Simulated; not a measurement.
Values are calculated unless marked as measured or tabulated.
Mn I, 25 electrons, occupied as [Ar] 3d5 4s2. Code: a radial shooting solver on a logarithmic mesh with Libxc functionals. Model: non-relativistic Kohn-Sham, r2SCAN, spin-polarised, spherical densities, point nucleus; open shells are filled with parallel spins first; meta-GGA in the generalised Kohn-Sham scheme.

Local quantities along the radius. ELF = 1/(1 + alpha^2) is the electron localisation function; alpha = (tau - tau_W)/tau_unif compares the Pauli kinetic energy density with that of the uniform gas (summed over spins); 4 pi r^2 rho is in e/bohr.

| r (bohr) | ELF | alpha | 4 pi r^2 rho |
|---|---|---|---|
| 0.005319 | 1.000 | 0.01763 | 2.880 |
| 0.006094 | 1.000 | 0.01858 | 3.636 |
| 0.007038 | 1.000 | 0.01980 | 4.627 |
| 0.008064 | 1.000 | 0.02122 | 5.770 |
| 0.009238 | 0.999 | 0.02298 | 7.143 |
| 0.01067 | 0.999 | 0.02533 | 8.871 |
| 0.01222 | 0.999 | 0.02815 | 10.78 |
| 0.01412 | 0.999 | 0.03203 | 13.08 |
| 0.01617 | 0.999 | 0.03686 | 15.50 |
| 0.01853 | 0.998 | 0.04330 | 18.11 |
| 0.0214 | 0.997 | 0.05267 | 20.96 |
| 0.02452 | 0.996 | 0.06515 | 23.60 |
| 0.02831 | 0.993 | 0.08432 | 26.13 |
| 0.03244 | 0.988 | 0.1113 | 28.08 |
| 0.03716 | 0.977 | 0.1524 | 29.38 |
| 0.04292 | 0.953 | 0.2211 | 29.88 |
| 0.04917 | 0.904 | 0.3255 | 29.46 |
| 0.05679 | 0.798 | 0.5036 | 28.17 |
| 0.06506 | 0.632 | 0.7623 | 26.44 |
| 0.07454 | 0.448 | 1.111 | 24.65 |
| 0.08609 | 0.313 | 1.482 | 23.31 |
| 0.09863 | 0.272 | 1.635 | 23.10 |
| 0.1139 | 0.318 | 1.464 | 24.28 |
| 0.1305 | 0.441 | 1.127 | 26.61 |
| 0.1495 | 0.600 | 0.8162 | 29.52 |
| 0.1727 | 0.736 | 0.5982 | 32.14 |
| 0.1978 | 0.808 | 0.4875 | 33.08 |
| 0.2266 | 0.832 | 0.4501 | 31.79 |
| 0.2617 | 0.803 | 0.4952 | 27.94 |
| 0.2999 | 0.688 | 0.6734 | 22.76 |
| 0.3463 | 0.428 | 1.157 | 17.16 |
| 0.3968 | 0.211 | 1.933 | 13.26 |
| 0.4546 | 0.163 | 2.269 | 11.58 |
| 0.525 | 0.286 | 1.579 | 12.07 |
| 0.6015 | 0.541 | 0.9203 | 13.62 |
| 0.6946 | 0.732 | 0.6054 | 14.90 |
| 0.7958 | 0.795 | 0.5074 | 14.77 |
| 0.9118 | 0.796 | 0.5065 | 13.17 |
| 1.053 | 0.745 | 0.5853 | 10.40 |
| 1.206 | 0.640 | 0.7493 | 7.562 |
| 1.393 | 0.471 | 1.060 | 4.988 |
| 1.596 | 0.303 | 1.518 | 3.256 |
| 1.829 | 0.201 | 1.997 | 2.181 |
| 2.112 | 0.191 | 2.060 | 1.553 |
| 2.42 | 0.282 | 1.595 | 1.221 |
| 2.794 | 0.462 | 1.079 | 0.9757 |
| 3.201 | 0.648 | 0.7368 | 0.7661 |
| 3.668 | 0.797 | 0.5054 | 0.5610 |
| 4.236 | 0.886 | 0.3581 | 0.3628 |
| 4.853 | 0.928 | 0.2786 | 0.2130 |
| 5.605 | 0.948 | 0.2331 | 0.1044 |
| 6.421 | 0.955 | 0.2163 | 0.04543 |
| 7.357 | 0.953 | 0.2225 | 0.01667 |
| 8.496 | 0.941 | 0.2503 | 0.004707 |
| 9.734 | 0.918 | 0.2984 | 0.001154 |
| 11.24 | 0.850 | 0.4201 | 0.0002032 |

On this mesh the ELF has minima near r = 0.099, 0.45, 2.1 bohr, which separate the shells, and maxima near 0.23 (0.83), 0.91 (0.80), 6.4 (0.96).

The calculation behind this needed 0.16 s on one thread (processor not recorded).
